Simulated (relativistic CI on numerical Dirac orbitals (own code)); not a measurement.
## Line list: Forbidden lines, Bk26+

Computed by Dirac-Coulomb-Breit CI, separate exchange-only KLI orbitals for each configuration, QED by a radiative potential, unscaled Slater integrals (own radial code, finite nucleus).

Configurations in the expansion (outside the closed core [Kr] 4d10 4f14): 5s2 5p6 5d3, 5s2 5p6 5d2 5f, 5s2 5p5 5d4, 5s2 5p6 5d2 6s, 5s2 5p6 5d2 5g, 5s 5p6 5d4, 5s2 5p5 5d3 5f, 5s2 5p6 5d2 6p, 5s2 5p6 5d 5f 6s, 5s2 5p5 5d3 5g, 5s 5p6 5d3 5f, 5s2 5p6 5d 6s 6p, 5s2 5p6 5d2 6d, 5s2 5p5 5d3 6s, 5s2 5p6 5d 5f 5g, 5s 5p6 5d3 5g, 5s2 5p6 5d2 6f, 5s2 5p6 5d2 7s, 5s2 5p6 5d 5g 6p, 5s2 5p6 5d2 7p, 5s2 5p6 5d2 6g, 5s2 5p6 5d2 7d, 5s2 5p5 5d3 6d, 5s2 5p6 5d 5f2, 5s2 5p6 5f3, 5s2 5p6 5f2 6s, 5s2 5p6 5f2 5g, 5s2 5p5 5d 5f3, 5s2 5p6 5d 6s2, 5s2 5p6 5f 6s2, 5s2 5p6 5g 6s2, 5s2 5p5 5d 5f 6s2, 5s2 5p6 5d 6p2, 5s2 5p6 5f 6p2, 5s2 5p6 6s 6p2, 5s2 5p6 5g 6p2, 5s2 5p5 5d 5f 6p2. Double excitations out of closed p, d and f shells are left out; levels of such configurations are missing from the list, as are those of other unlisted configurations, and high levels can miss mixing partners. These lack a partner that the ground configuration has and come out too high: 5s2 5p6 5d2 6p, 5s2 5p5 5d3 5g, 5s 5p6 5d3 5f, 5s2 5p6 5d2 6d, 5s2 5p5 5d3 6s.

| λ vac (Å) | Lower | Upper | Type | A (s⁻¹) | gf | Branching (%) |
| --- | --- | --- | --- | --- | --- | --- |
| 69.484 | 5s2 5p6 5d3 4F_3/2 [1] | 5s2 5p6 5d2 6s 4P_1/2 [144] | E2 | 2.80e+07 | 4.05e-05 | 32.3 |
| 70.783 | 5s2 5p6 5d3 4F_5/2 [2] | 5s2 5p6 5d2 6s 4F_5/2 [176] | E2 | 5.23e+06 | 2.36e-05 | 6.3 |
| 71.019 | 5s2 5p6 5d3 4F_5/2 [2] | 5s2 5p6 5d2 6s 4F_7/2 [173] | E2 | 2.00e+07 | 1.21e-04 | 26.4 |
| 71.404 | 5s2 5p6 5d3 4P_3/2 [3] | 5s2 5p6 5d2 6s 4F_5/2 [176] | E2 | 4.50e+06 | 2.07e-05 | 5.4 |
| 71.454 | 5s2 5p6 5d3 4F_3/2 [1] | 5s2 5p6 5d2 6s 4F_5/2 [127] | E2 | 3.09e+07 | 1.42e-04 | 36.2 |
| 71.643 | 5s2 5p6 5d3 4P_3/2 [3] | 5s2 5p6 5d2 6s 4F_7/2 [173] | E2 | 7.93e+06 | 4.88e-05 | 10.5 |
| 71.825 | 5s2 5p6 5d3 4F_3/2 [1] | 5s2 5p6 5d2 6s 4F_3/2 [122] | E2 | 1.30e+07 | 4.03e-05 | 20.8 |
| 71.912 | 5s2 5p6 5d3 2H_9/2 [5] | 5s2 5p6 5d2 6s 4F_5/2 [176] | E2 | 1.89e+07 | 8.78e-05 | 22.8 |
| 72.110 | 5s2 5p6 5d3 2G_7/2 [4] | 5s2 5p6 5d2 6s 4F_7/2 [173] | E2 | 6.87e+06 | 4.28e-05 | 9.1 |
| 72.155 | 5s2 5p6 5d3 2H_9/2 [5] | 5s2 5p6 5d2 6s 4F_7/2 [173] | E2 | 4.67e+06 | 2.91e-05 | 6.2 |
| 74.695 | 5s2 5p6 5d3 2D_5/2 [7] | 5s2 5p6 5d2 6s 4F_7/2 [173] | E2 | 1.91e+06 | 1.28e-05 | 2.5 |
| 74.976 | 5s2 5p6 5d3 4F_5/2 [2] | 5s2 5p6 5d2 6s 4P_1/2 [144] | E2 | 8.11e+06 | 1.37e-05 | 9.4 |
| 77.276 | 5s2 5p6 5d3 4F_5/2 [2] | 5s2 5p6 5d2 6s 4F_5/2 [127] | E2 | 6.78e+06 | 3.64e-05 | 8.0 |
| 77.676 | 5s2 5p6 5d3 4F_7/2 [8] | 5s2 5p6 5d2 6s 4F_5/2 [176] | E2 | 2.44e+07 | 1.32e-04 | 29.4 |
| 77.710 | 5s2 5p6 5d3 4F_5/2 [2] | 5s2 5p6 5d2 6s 4F_3/2 [122] | E2 | 1.68e+07 | 6.07e-05 | 26.8 |
| 77.959 | 5s2 5p6 5d3 4F_7/2 [8] | 5s2 5p6 5d2 6s 4F_7/2 [173] | E2 | 9.91e+06 | 7.22e-05 | 13.1 |
| 78.015 | 5s2 5p6 5d3 4P_3/2 [3] | 5s2 5p6 5d2 6s 4F_5/2 [127] | E2 | 2.82e+06 | 1.54e-05 | 3.3 |
| 78.458 | 5s2 5p6 5d3 4P_3/2 [3] | 5s2 5p6 5d2 6s 4F_3/2 [122] | E2 | 1.34e+07 | 4.96e-05 | 21.5 |
| 78.553 | 5s2 5p6 5d3 4F_9/2 [9] | 5s2 5p6 5d2 6s 4F_7/2 [173] | E2 | 1.26e+07 | 9.30e-05 | 16.6 |
| 78.569 | 5s2 5p6 5d3 2G_7/2 [4] | 5s2 5p6 5d2 6s 4F_5/2 [127] | E2 | 1.51e+07 | 8.37e-05 | 17.7 |
| 78.623 | 5s2 5p6 5d3 2H_9/2 [5] | 5s2 5p6 5d2 6s 4F_5/2 [127] | E2 | 2.66e+07 | 1.48e-04 | 31.1 |
| 78.865 | 5s2 5p6 5d3 4P_3/2 [10] | 5s2 5p6 5d2 6s 4F_5/2 [176] | E2 | 1.21e+07 | 6.78e-05 | 14.6 |
| 79.018 | 5s2 5p6 5d3 2G_7/2 [4] | 5s2 5p6 5d2 6s 4F_3/2 [122] | E2 | 9.57e+06 | 3.58e-05 | 15.3 |
| 79.085 | 5s2 5p6 5d3 2D_5/2 [7] | 5s2 5p6 5d2 6s 4P_1/2 [144] | E2 | 4.13e+07 | 7.74e-05 | 47.6 |
| 79.152 | 5s2 5p6 5d3 4P_1/2 [6] | 5s2 5p6 5d2 6s 4F_3/2 [122] | E2 | 7.47e+06 | 2.81e-05 | 11.9 |
| 79.795 | 5s2 5p6 5d3 2H_11/2 [13] | 5s2 5p6 5d2 6s 4F_7/2 [173] | E2 | 5.30e+06 | 4.04e-05 | 7.0 |
| 83.693 | 5s2 5p6 5d3 2H_11/2 [13] | 5s2 5p6 5d2 5f 2K°_15/2 [151] | M2 | 1.20e+04 | 2.02e-07 | 82.8 |
| 598.15 | 5s2 5p6 5d3 4P_3/2 [10] | 5s2 5p6 5d3 2D_5/2 [19] | M1 | 2.55e+04 | 8.20e-06 | 27.7 |
| 629.51 | 5s2 5p6 5d3 4P_5/2 [12] | 5s2 5p6 5d3 2D_5/2 [19] | M1 | 2.43e+04 | 8.68e-06 | 26.5 |
| 670.01 | 5s2 5p6 5d3 2G_7/2 [4] | 5s2 5p6 5d3 2D_5/2 [14] | M1 | 1.09e+04 | 4.40e-06 | 52.3 |
| 686.97 | 5s2 5p6 5d3 2D_5/2 [7] | 5s2 5p6 5d3 2D_3/2 [16] | M1 | 2.23e+04 | 6.30e-06 | 56.1 |
| 690.77 | 5s2 5p6 5d3 4F_5/2 [2] | 5s2 5p6 5d3 4P_3/2 [10] | M1 | 1.76e+04 | 5.04e-06 | 26.8 |
| 698.17 | 5s2 5p6 5d3 4P_3/2 [10] | 5s2 5p6 5d3 2D_3/2 [18] | M1 | 2.66e+04 | 7.78e-06 | 37.5 |
| 710.12 | 5s2 5p6 5d3 4P_3/2 [3] | 5s2 5p6 5d3 4P_5/2 [12] | M1 | 2.24e+04 | 1.01e-05 | 66.7 |
| 742.55 | 5s2 5p6 5d3 4F_7/2 [8] | 5s2 5p6 5d3 2G_9/2 [17] | M1 | 3.73e+04 | 3.08e-05 | 56.1 |
| 753.64 | 5s2 5p6 5d3 2H_9/2 [5] | 5s2 5p6 5d3 2H_11/2 [13] | M1 | 1.30e+04 | 1.33e-05 | 99.4 |
| 754.75 | 5s2 5p6 5d3 4P_3/2 [3] | 5s2 5p6 5d3 4P_3/2 [10] | M1 | 3.96e+04 | 1.35e-05 | 60.3 |
| 786.17 | 5s2 5p6 5d3 4P_1/2 [6] | 5s2 5p6 5d3 2P_1/2 [11] | M1 | 4.01e+04 | 7.43e-06 | 93.3 |
| 797.71 | 5s2 5p6 5d3 4F_5/2 [2] | 5s2 5p6 5d3 4F_7/2 [8] | M1 | 4.45e+04 | 3.40e-05 | 81.4 |
| 800.13 | 5s2 5p6 5d3 4F_9/2 [9] | 5s2 5p6 5d3 2G_9/2 [17] | M1 | 2.63e+04 | 2.52e-05 | 39.6 |
| 849.60 | 5s2 5p6 5d3 4F_3/2 [1] | 5s2 5p6 5d3 4P_3/2 [3] | M1 | 2.29e+04 | 9.90e-06 | 99.8 |
| 879.17 | 5s2 5p6 5d3 2G_7/2 [4] | 5s2 5p6 5d3 4F_9/2 [9] | M1 | 1.18e+04 | 1.36e-05 | 37.2 |
| 885.98 | 5s2 5p6 5d3 2H_9/2 [5] | 5s2 5p6 5d3 4F_9/2 [9] | M1 | 1.98e+04 | 2.33e-05 | 62.6 |
| 948.49 | 5s2 5p6 5d3 4F_3/2 [1] | 5s2 5p6 5d3 4F_5/2 [2] | M1 | 2.86e+04 | 2.32e-05 | 100.0 |
| 961.05 | 5s2 5p6 5d3 2G_7/2 [4] | 5s2 5p6 5d3 4F_7/2 [8] | M1 | 1.01e+04 | 1.12e-05 | 18.5 |

Terms are leading LS components. Brackets give the number of a level in order of energy, since labels repeat. The list gives strong lines, with weight on those to low levels, among the lowest 400 of 10164 levels, so that lines to higher ones, which can be the strongest, are missing. Levels whose partners in the same complex of configurations lie outside the list can be far off, and so can their lines. Rates are taken at the computed energies, electric ones in the length gauge.

At this charge energies of transitions that change n are usually good to better than 1 %, and those within a shell (Δn = 0) to a few per cent. Terms inside the open d or f shell come out 10 to 20 % too wide with unscaled integrals.

LS names give the leading component of a level, which can be under half, so a name can repeat, a term be missing and a line seem to break the LS rules.

The run behind this took 15 s of wall time on one thread of Intel Xeon Platinum 8488C (Sapphire Rapids). The host was shared, so the time is rough.
